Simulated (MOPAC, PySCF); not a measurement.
C4H4N2, SMILES `n1cccnc1`, neutral singlet in the gas phase. 

Cartesian coordinates (Å):
SMILES: c1cncnc1
```xyz
10

C     -1.1087     0.2142     0.1044
C     -0.1739     1.2320     0.0247
N      1.1267     0.9927    -0.0977
C      1.4800    -0.2859    -0.1394
N      0.6782    -1.3414    -0.0723
C     -0.6180    -1.0791     0.0499
H     -2.1671     0.4187     0.2040
H     -0.4752     2.2757     0.0599
H      2.5425    -0.4912    -0.2393
H     -1.2845    -1.9358     0.1057
```
Charge 0, multiplicity 1.

All levels are single points at this geometry (PBE0-D4/def2-TZVP); Pople sets use spherical d functions. Orbital energies aren't observables, and empty levels follow the basis.

```tsv
level	HOMO (eV)	LUMO (eV)	gap (eV)	dipole (D)	vertical IE, Delta-SCF (eV)
PBE-D3(BJ)/def2-TZVP in PySCF	-5.88	-2.26	3.62	2.26	9.17
PBE0-D4/def2-TZVP in PySCF	-7.44	-1.28	6.16	2.32	9.60
B3LYP/3-21G in PySCF	-6.64	-1.01	5.62	2.36	–
B3LYP/6-311+G** in PySCF	-7.27	-1.59	5.69	2.46	–
HF/6-31G* in PySCF	-10.24	2.96	13.21	2.43	–
PM3 in MOPAC	-10.44	-0.39	10.05	2.07	–
```
